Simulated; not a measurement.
Consider the ligand exchange at a Zn–C bond: `[NH2][Zn][CH2]F` + NH₃ → `[NH2][Zn][NH2]` + `CF`.

Computed with an electronic-structure code on PBE0-D4/def2-TZVP structures; ΔE is electronic, products minus reactants. CBS: MP2 limit from def2 TZ/QZ plus the TZ coupled-cluster correction, frozen cores. This one scheme is used for every species. DFT in def2-TZVPP. B3LYP here is the variant with VWN-RPA as its local correlation; programs differ in this. Scalar relativity is left out up to krypton. One conformer a species, not always the lowest.

| level | ΔE (kcal/mol) |
| --- | --- |
| revPBE-D4 | -9.1 |
| PBE0-D4 | -10.2 |
| B3LYP | -10.7 |
| r2SCAN0 | -11.3 |
| CAM-B3LYP | -11.4 |
| SCS-MP2/def2-QZVPP | -13.1 |
| MP2/CBS(def2) | -12.8 |
| CCSD/CBS(def2) | -12.0 |

What does CCSD(T)/CBS give? (An estimate is asked.)

Computed: -11.8 kcal/mol. The listed levels differ from it by 2.7, 1.6, 1.1, 0.5, 0.4, -1.3, -1.0, -0.2 kcal/mol.

Largest T1 diagnostic among the species: 0.015.

Leaving LDA and LC-ωPBE aside and taking each functional with its dispersion term where it has one, the values, not all of them listed here, spread over 2.7 kcal/mol, from PBE-QIDH to revPBE-D4. At CCSD(T), def2-SVP lies +1.3 kcal/mol from the extrapolated value and def2-TZVPP −0.1 kcal/mol.

CCSD(T)/CBS has its own doubt, a few kJ/mol, so smaller differences from it don't rank the levels.

Wall times of runs on species here (4 to 8 atoms): CCSD(T)/def2-SVP single point (2 runs), 0.25 to 0.51 s each on 2 threads; PBE0-D4/def2-TZVP vibrational analysis (4 runs), 7.5 s to 2 min each on 2 to 4 threads. They ran on AMD EPYC 7R13 or Arm Neoverse V2 (where recorded). Some hosts were shared, and the program was a development build.
